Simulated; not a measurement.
Species: Hg+. Configuration: [Xe] 4f14 5d10 6s1. Method: scalar-relativistic Kohn-Sham, exchange-only LDA, spin-polarised, spherical densities, finite nucleus; open shells are filled with parallel spins first (spin-orbit coupling, left out, can overturn this in heavy ions); Fermi nuclear charge, rms radius 5.4648 fm; computed with a radial shooting solver on a logarithmic mesh with Libxc functionals.

Radial electron density D(r) = 4 pi r^2 rho(r):

r (bohr),D(r) (e/bohr),spin D(r)
0.0007314,6.888,0.000490
0.0008514,8.656,0.000613
0.0009833,10.71,0.000757
0.001145,13.37,0.000940
0.001333,16.60,0.00116
0.001551,20.52,0.00142
0.001806,25.21,0.00174
0.002086,30.45,0.00208
0.002428,36.87,0.00248
0.002827,44.25,0.00293
0.003291,52.55,0.00341
0.003831,61.63,0.00390
0.00446,71.28,0.00437
0.005151,80.58,0.00474
0.005997,90.07,0.00500
0.006981,98.58,0.00505
0.008127,105.4,0.00483
0.009461,109.7,0.00427
0.01093,111.2,0.00342
0.01272,110.0,0.00226
0.01481,106.4,0.00101
0.01724,102.1,-0.0000252
0.02007,98.92,-0.000418
0.02318,99.24,0.000182
0.02698,104.8,0.00205
0.03141,115.8,0.00495
0.03657,130.2,0.00797
0.04257,143.5,0.00954
0.04916,150.2,0.00820
0.05724,147.9,0.00319
0.06663,137.0,-0.00399
0.07757,123.9,-0.00938
0.0903,117.3,-0.00847
0.1051,122.1,-0.0000444
0.1214,133.1,0.0104
0.1413,140.3,0.0154
0.1645,132.3,0.00987
0.1916,109.9,0.000496
0.223,86.78,0.000712
0.2575,77.49,0.0127
0.2998,82.81,0.0223
0.349,91.31,0.0117
0.4063,88.77,-0.00923
0.473,72.53,-0.00483
0.5463,52.46,0.0372
0.636,35.86,0.0848
0.7404,27.19,0.0742
0.8619,23.48,-0.00778
1.003,20.54,-0.0903
1.159,16.86,-0.0788
1.349,12.44,0.0646
1.571,8.451,0.287
1.828,5.408,0.483
2.129,3.293,0.568
2.478,1.892,0.522
2.862,1.039,0.398
3.332,0.4963,0.245
3.878,0.2057,0.123
4.515,0.07152,0.0490
5.256,0.02013,0.0153
6.07,0.004817,0.00393
7.067,0.0008040,0.000695

D(r) has 4 maxima, at r = 0.0110, 0.0512, 0.142, 0.366 bohr, and minima at 0.0214, 0.0918, 0.262 bohr, inside which lie 1.88, 11.04, 30.10 electrons.

The run behind this took 0.26 s of wall time on one thread (processor not recorded).
